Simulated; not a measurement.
Species: Mc LXXXIX. Configuration: [Ar] 3d9 (not the ground configuration).

Method: scalar-relativistic Kohn-Sham, r2SCAN, spin-polarised, spherical densities, finite nucleus; open shells are filled with parallel spins first (spin-orbit coupling, left out, can overturn this in heavy ions); meta-GGA in the generalised Kohn-Sham scheme; Fermi nuclear charge, rms radius 6.1 fm (estimated from 0.836 A^(1/3) + 0.57 fm); computed with a radial shooting solver on a logarithmic mesh with Libxc functionals.

Energy parts (hartree):
part                        energy
total                  -41565.1909
kinetic                 59116.5126
electron-nucleus      -104923.4859
Hartree                  4673.9129
exchange-correlation     -432.1305

Orbitals (lengths in bohr, moments of r in powers of bohr; r(max) is where P^2 peaks):
orbital  occ.  eigenvalue (hartree)    r(max)  <1/r>
1s up       1             -7875.887  0.004874  201.3
1s down     1             -7875.887  0.004874  201.3
2s up       1             -1833.242   0.03241  47.64
2s down     1             -1832.956   0.03241  47.65
2p up       3             -1417.346   0.03061  32.68
2p down     3             -1417.054   0.03061  32.69
3s up       1             -670.3854   0.09350  17.18
3s down     1             -669.9482   0.09351  17.18
3p up       3             -556.8555    0.1023  13.20
3p down     3             -556.4663    0.1023  13.19
3d up       5             -495.6509   0.08448  11.80
3d down     4             -495.1556   0.08451  11.79
4s up       0             -334.5500    0.1969  8.345
4s down     0             -334.3492    0.1969  8.339
4p up       0             -291.6458    0.2168  6.854
4p down     0             -291.4777    0.2169  6.849
4d up       0             -267.2476    0.2124  6.272
4d down     0             -267.0645    0.2125  6.269

The highest occupied level is 3d down at -13473.9 eV. The density falls to 0.001 e/bohr^3 at r = 0.40 bohr. The spin density at the nucleus is -345 e/bohr^3 (1s -42, 2s -1257, 3s 953).

Time and hardware: the calculation behind this took 0.14 s of wall time on one thread (processor not recorded).
